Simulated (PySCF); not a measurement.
**Removing the step error of a finite difference**

System: C3H4BF (SMILES C#CB(C)F), singlet, geometry from GFN2-xTB. Level: PBE0/6-31G, polarisability (PySCF). Sums are taken with unrounded values, so a last digit can differ.

Second differences of the energy in a field along z gave a polarisability along z of 25.477 bohr³ at step 0.005 and 25.643 bohr³ at step 0.05 (atomic units).

Problem. Extrapolate to zero step.

Solution. The leading error of a symmetric difference goes as h², so A(h) = A0 + c h². Then c = (25.643 - (25.477))/(0.05² - 0.005²) = 67.1 (atomic units) and A0 = 25.477 - c × 0.005² = 25.475 bohr³. The analytic value from the same program and level is 25.476 bohr³: the smaller step missed it by 0.002, the extrapolation by 0.000.
